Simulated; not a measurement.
Consider the redistribution: `CN(C)B[SiH3]` + `BOCO` → `OCOB[SiH3]` + `BN(C)C`.

Isolated molecules relaxed with PBE0-D4/def2-TZVP; ΔE leaves out vibrations. CBS: MP2 limit from def2 TZ/QZ plus the TZ coupled-cluster correction, frozen cores. One conformer a species, not always the lowest.

```
       species  SCS-MP2/def2-QZVPP energy (Eh)
`CN(C)B[SiH3]`                      -450.59318
        `BOCO`                      -216.12283
  `OCOB[SiH3]`                      -506.36828
      `BN(C)C`                      -160.34491
```

Task: Work out ΔE.

Result: ΔE = (-506.36828) + (-160.34491) − (-450.59318) − (-216.12283) = 0.00282 Eh = +7.4 kJ/mol. CCSD(T)/CBS gives +6.6 kJ/mol.

Largest T1 diagnostic among the species: 0.014.

Wall times of runs on species here: PBE0-D4/def2-TZVP vibrational analysis (3 runs), 2 to 5 min each. They ran on 2 to 4 threads of Arm Neoverse V2 or Intel Xeon Platinum 8375C (where recorded). Some shared hosts; development build.
